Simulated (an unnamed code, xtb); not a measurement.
**CHBClIn2: which of two structures lies lower**

We compare X, a doublet given by its coordinates, with Y, a doublet given by its coordinates. Both are isolated molecules in the gas phase, relaxed with B3LYP-D3(BJ)/def2-SVP.

X (Å):

```xyz
6

C    -0.0791    0.9129   -0.5765
B    -0.3635   -0.1651    0.3067
Cl    0.0447   -0.5573    2.0024
In   -1.6250   -1.2319   -1.4657
In    1.1990    2.3728    0.6136
H    -0.3195    1.1707   -1.6142
```

Close contacts (Å): C1–B2 1.42, C1–In4 2.79, C1–In5 2.28, B2–Cl3 1.79, B2–In4 2.42, C1–H6 1.10.

Y (Å):

```xyz
6

C    -0.5607   -0.8996    0.5638
B    -0.9490    0.3829    0.3875
Cl   -1.3838    2.0664    0.2557
In    0.8403   -0.8676    2.4342
In    0.4977    2.4394    2.8494
H    -0.6209   -1.9237    0.2128
```

Close contacts (Å): C1–B2 1.35, C1–In4 2.34, B2–Cl3 1.74, In4–In5 3.35, C1–H6 1.08.

Task: Which of the two would you expect CCSD(T)/def2-SVP electronic energies to favour?

Result: Structure X; the calculation gives E(Y) − E(X) = +7.7 kcal/mol.

How the difference moves with the method:

| level | geometry | E(Y) − E(X) (kcal/mol) | departure from the last row (kcal/mol) | job, with rough time for the two |
| --- | --- | --- | --- | --- |
| B3LYP-D3(BJ)/def2-SVP | B3LYP-D3(BJ)/def2-SVP | +7.4 | −0.2 | optimisation, 3 min |
| HF/def2-SVP | B3LYP-D3(BJ)/def2-SVP | +3.2 | −4.4 | part of the CCSD(T) run |
| MP2/def2-SVP | B3LYP-D3(BJ)/def2-SVP | +8.0 | +0.3 | part of the CCSD(T) run |
| CCSD(T)/def2-SVP | B3LYP-D3(BJ)/def2-SVP | +7.7 |  | single point, 2 min |

None of the levels shown reverses the order. The largest departure from CCSD(T)/def2-SVP is that of HF/def2-SVP, 4.4 kcal/mol. Levels run at GFN2-xTB geometries aren't shown. MP2 in a larger basis moves the difference by +1.9 kcal/mol, a step that isn't added because spin contamination makes open-shell MP2 unreliable in this search.

With harmonic frequencies from B3LYP-D3(BJ)/def2-SVP (ideal gas, rigid rotor, one conformer each, 298.15 K, 1 atm): on the last row, ΔE + ΔZPE = +7.6 kcal/mol. A mode under 50 cm⁻¹ makes harmonic enthalpies and free energies unreliable, so none is given.

Open shells are spin-unrestricted. The correlated steps freeze 15 core orbitals; the filled d shell of In is correlated, in a basis made for valence electrons. Atoms past krypton carry core potentials in the def2 sets and no spin–orbit term is included. Programs: unnamed code; the last row on 2 threads of Arm Neoverse V1 on a shared host.
